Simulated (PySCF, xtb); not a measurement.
B(H)2(Me)(HOMe) (C2H9BO), SMILES CB.OC (of its parts, which are bonded in the computed structure), neutral, multiplicity 1. Atoms are numbered in the order given.

```xyz
13

B      0.9970    -0.4817     0.2754
H      1.0178    -1.4514    -0.4827
H      2.0906     0.0652     0.4228
C      0.1253    -0.6446     1.6161
H     -0.0057     0.2994     2.1938
H      0.6748    -1.3327     2.2952
H     -0.8806    -1.0982     1.4769
C     -1.0823     0.3550    -1.1972
O      0.2327     0.6737    -0.7022
H     -1.8012     0.1973    -0.3683
H     -0.9715    -0.5854    -1.7655
H     -1.4278     1.1649    -1.8688
H      0.1992     1.4975    -0.1763
```

Geometry: PBE-D3(BJ)/def2-SVP. The structure was generated by enumeration; whether it is a known compound was not checked.

Calculation: C-PCM-M06-2X/def2-SVP (PySCF).

The values are the electrostatic part of the solvation free energy, E(continuum) − E(gas) at the gas-phase geometry, in a cavity of scaled van der Waals radii (PySCF's table); cavitation and dispersion terms are not included. In vacuum the orbital gap is 10.29 eV. The dipole moment in vacuum is 4.66 D.

Computed values in water (ε = 78.36), cyclohexanone (ε = 15.62), diethylether (ε = 4.24):
| solvent | ε | ΔG(elec) (kcal/mol) | dipole (D) | gap (eV) |
|---|---|---|---|---|
| water | 78.36 | -9.4 | 5.70 | 11.50 |
| cyclohexanone | 15.62 | -8.8 | 5.64 | 11.44 |
| diethylether | 4.24 | -7.0 | 5.42 | 11.22 |

For comparison, GFN2-xTB/ALPB(water) (xtb, at the GFN2-xTB geometry, all terms of that model) gives -8.6 kcal/mol.
